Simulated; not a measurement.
Results of a calculation; reference values are marked as such.
Question: These are the eigenvalues of the occupied orbitals of an atom or ion with whole-number occupations (hartree). Code: a radial shooting solver on a logarithmic mesh with Libxc functionals. Model: Dirac Kohn-Sham, LDA (Slater exchange, Perdew-Wang correlation), spin-unpolarised, spherical densities, point nucleus.

1s1/2: -7086.152
2s1/2: -1440.206
2p1/2: -1394.582
2p3/2: -994.1676
3s1/2: -385.3016
3p1/2: -365.2028
3p3/2: -268.3581
3d3/2: -240.3194
3d5/2: -223.8838
4s1/2: -109.8477
4p1/2: -100.4425
4p3/2: -72.86144
4d3/2: -59.24786
4d5/2: -54.82769
4f5/2: -36.94569
4f7/2: -35.64583
5s1/2: -28.45992
5p1/2: -24.34516
5p3/2: -16.42276
5d3/2: -10.72949
5d5/2: -9.61838
6s1/2: -5.17908
6p1/2: -3.72269
5f5/2: -2.91702
5f7/2: -2.68460
6p3/2: -2.08298
6d3/2: -0.50840
7s1/2: -0.44976
6d5/2: -0.38378
7p1/2: -0.17628
7p3/2: -0.06923

Which element is it, and in what charge state? The configuration may be excited. Open shells, if any, are shared by 2j + 1.

Answer: Z = 112, copernicium, charge 0: Cn in [Rn] 5f14 6d9 7s2 7p1. The list shows which subshells hold electrons but not how many an open one holds; the 1s level, -7086.2 hartree, gives Z - s = 119.0 by -(Z - s)^2/2, which with screening and relativity narrows Z to a few neighbours, and the depths of the outer levels then fix element, charge and occupations together.

The run behind this took 0.29 s of wall time on one thread (processor not recorded).
